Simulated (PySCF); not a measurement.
(3R)-1-fluoro-3-methylcyclobutene (C₅H₇F), SMILES C1C(=C[C@@H]1C)F. Atoms are numbered in the order given.

```xyz
13

C     -2.2262     0.1384     0.1985
C     -0.8273    -0.1409     0.7235
C      0.0538    -1.0717    -0.1066
C      0.9427    -0.0892    -0.3098
F      2.0998    -0.0221    -0.9576
C      0.2441     0.9830     0.4633
H     -2.7198     0.9359     0.7778
H     -2.8584    -0.7620     0.2616
H     -2.1911     0.4502    -0.8585
H     -0.8647    -0.4209     1.7930
H     -0.0291    -2.1191    -0.4030
H      0.7692     1.3565     1.3589
H     -0.1268     1.8402    -0.1244
```

The structure is a stationary point at r2SCAN-D4/def2-SVP.

Method: PBE/def2-TZVP (PySCF).

ESP charges are fitted to the potential on shells at 1.4 to 2.0 van der Waals radii. Atomic charges (e):

```csv
atom,ESP fit,Mulliken,IAO,Löwdin,meta-Löwdin
C1,-0.60,-0.38,-0.43,-0.30,-0.35
C2,0.53,0.06,-0.08,-0.23,-0.04
C3,-0.61,-0.25,-0.24,-0.12,-0.21
C4,0.43,0.18,0.28,?,0.26
F5,-0.18,-0.15,-0.24,?,-0.23
C6,-0.53,-0.18,-0.30,?,-0.24
H7,0.13,0.12,0.14,0.12,0.11
H8,0.15,0.12,0.15,0.13,0.12
H9,0.16,0.12,0.14,0.13,0.11
H10,-0.02,0.08,0.13,?,0.10
H11,0.23,0.11,0.15,0.13,0.12
H12,0.14,0.10,0.15,?,0.12
H13,0.17,0.10,0.15,?,0.12
```

**Question.** Some entries are withheld; supply them. (An estimate is asked for; the answer gives what the named calculation found.)

**Answer.** 
- C4, Löwdin: -0.31
- F5, Löwdin: 0.22
- C6, Löwdin: -0.18
- H10, Löwdin: 0.15
- H12, Löwdin: 0.14
- H13, Löwdin: 0.14

Computed Mayer and Wiberg (Löwdin basis) orders of the bonds:
| bond | Mayer | Wiberg |
|---|---|---|
| C1–C2 | 0.95 | 1.26 |
| C2–C3 | 0.98 | 1.12 |
| C3–C4 | 1.75 | 1.89 |
| C4–F5 | 1.12 | 1.81 |
| C2–C6 | 1.03 | 1.06 |
| C4–C6 | 1.11 | 1.19 |
| C1–H7 | 0.96 | 0.90 |
| C1–H8 | 0.97 | 0.90 |
| C1–H9 | 0.96 | 0.90 |
| C2–H10 | 0.93 | 0.81 |
| C3–H11 | 0.96 | 0.87 |
| C6–H12 | 0.90 | 0.86 |
| C6–H13 | 0.90 | 0.85 |
